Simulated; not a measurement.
Initial-state core-level shifts of neutral tennessine when its valence configuration changes from [Rn] 5f14 6d10 7s2 7p5. Method: scalar-relativistic Kohn-Sham, SCAN, spin-polarised, spherical densities, finite nucleus; open shells are filled with parallel spins first (spin-orbit coupling, left out, can overturn this in heavy ions); meta-GGA in the generalised Kohn-Sham scheme; Fermi nuclear charge, rms radius 6.13 fm (estimated from 0.836 A^(1/3) + 0.57 fm); computed with a radial shooting solver on a logarithmic mesh with Libxc functionals. Shifts are changes of the shell-averaged eigenvalues in eV (positive: less bound); the change of the density at the nucleus, which sets a Mossbauer isomer shift, is in e/bohr^3, on a base of 6.515e+07.

valence                     1s       2p       3p       3d  density at nucleus
5f13 6d10 7s2 7p6      -15.310  -16.138  -17.159  -17.147               +2217
5f13.5 6d10 7s2 7p5.5   -7.658   -8.066   -8.574   -8.568               +1133
5f14 6d10 7s1 7p6       -2.315   -2.257   -2.282   -2.274               -4772
5f14 6d9.5 7s2 7p5.5    -2.522   -2.610   -2.569   -2.580                +388
5f14 6d10 7s1.5 7p5.5   -1.159   -1.134   -1.145   -1.142               -2335
5f14 6d9 7s2 7p6        -4.995   -5.170   -5.087   -5.109                +745

Cost: 7 timed runs behind this needed 0.54 to 0.73 s of wall time each (median 0.63 s), on one thread (processor not recorded).
